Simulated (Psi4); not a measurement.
C$_{4}$H$_{9}$O (SMILES C1CC[OH+]C1), charge +1, singlet (typed; the unrestricted solution is spin-contaminated), geometry from GFN2-xTB, with bond 11-3 at 1.8 times its length.

Psi4 was given this input:
```
memory 2 GB

molecule {
1 1
C    -0.00447944   -1.28472879    0.09392042
C     1.23954683   -0.37690799    0.08282651
C     0.68440553    1.04470378   -0.06175191
O    -0.74163892    0.90458995   -0.37031417
C    -1.15092608   -0.31491245    0.32720489
H    -0.12187878   -1.80153494   -0.85891324
H     0.04576841   -2.03792154    0.87515177
H     1.90529941   -0.63552379   -0.73769529
H     1.80459289   -0.46948605    1.00710049
H     1.15957586    1.63391109   -0.84446657
H     0.76607445    2.04262635    1.62918051
H    -0.83620533    0.74778215   -1.33255069
H    -2.11628290   -0.64158325   -0.05666754
H    -1.24881633   -0.04039584    1.37970000
}

set {
  basis 6-31g
  reference uhf
  stability_analysis follow
  scf_type pk
}

energy('scf')
print_variables()
```

**Question.** What <S^2> does HF/6-31G (Psi4 1.11) give?

**Answer.** 0.650

**Question.** What number of basis functions does HF/6-31G give?

**Answer.** 63

**Question.** Give the total energy at the level HF/6-31G.

**Answer.** -231.0673 Eh
